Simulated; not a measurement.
Input (BHLYP/def2-TZVPD):

Input:
```yaml
crystal:
  periodic: [false, false, false]
  atoms:
    - {symbol: Hg, position_ang: [-0.00000000, -0.00000000, -0.02218255]}
    - {symbol: H, position_ang: [0.00000000, 0.00000000, 1.77460415]}
basis:
  gaussian:
    orbitals: def2-TZVPD
hamiltonian:
  xc: {name: BHLYP}
total_charge: -1
```

Output:

```
Functional definition: BHLYP
integrals: 0.01 GiB planned
547 factors; their error is unknown
mean field: 0.13 GiB planned
mean field evaluation 1: about -4187.8147 eV, gradient 2.2e1 eV
mean field evaluation 2: about -4187.9772 eV, gradient 2.2e1 eV
mean field evaluation 4: about -4188.7435 eV, gradient 1.9e-1 eV
mean field evaluation 8: about -4188.8079 eV, gradient 3.0e-3 eV
mean field -4188.80787579 eV, -153.9358501593 hartree, gradient 9.7e-6 eV, S^2 0.000000; 0 other end points of the search recorded, 0 dependent functions left out
reference -4188.80798755 eV, -153.9358542666 hartree; 11, 11 occupied and 44, 44 virtual orbitals, 547 factors
Total energy: -4188.80798755 eV, -153.9358542666 hartree
```
